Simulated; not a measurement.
Results of a calculation; reference values are marked as such.
Species: the plutonium ion Pu+. Configuration: [Rn] 5f6 7s1. Code: a radial shooting solver on a logarithmic mesh with Libxc functionals. Model: Dirac Kohn-Sham, LDA (Slater exchange, VWN5 correlation), spin-unpolarised, spherical densities, finite nucleus; open shells fill j = l - 1/2 first; Fermi nuclear charge, rms radius 5.8948 fm.

Spin-orbit splittings of the eigenvalues, e(l+1/2) - e(l-1/2), with zeta = 2 splitting/(2l+1) and mean radii in bohr:

| shell | occ. | splitting (eV) | zeta (eV) | <r> j=l-1/2 | <r> j=l+1/2 |
|---|---|---|---|---|---|
| 2p | 6 | 4256 | 2838 | 0.04414 | 0.05464 |
| 3p | 6 | 986.1 | 657.4 | 0.1337 | 0.1526 |
| 3d | 10 | 197.9 | 79.16 | 0.1314 | 0.1369 |
| 4p | 6 | 260.1 | 173.4 | 0.3071 | 0.3443 |
| 4d | 10 | 47.55 | 19.02 | 0.3400 | 0.3510 |
| 4f | 14 | 12.62 | 3.607 | 0.3380 | 0.3434 |
| 5p | 6 | 63.54 | 42.36 | 0.6637 | 0.7439 |
| 5d | 10 | 9.429 | 3.771 | 0.8288 | 0.8573 |
| 5f | 6 | 1.006 | 0.2874 | 1.404 | 1.466 |
| 6p | 6 | 9.896 | 6.597 | 1.595 | 1.856 |
| 6d | 0 | 0.5373 | 0.2149 | 2.985 | 3.151 |
| 6f | 0 | 0.006245 | 0.001784 | 11.76 | 11.88 |
| 7p | 0 | 0.9771 | 0.6514 | 4.593 | 5.212 |

Timing: the calculation behind this took 0.2 s of wall time on one thread (processor not recorded).
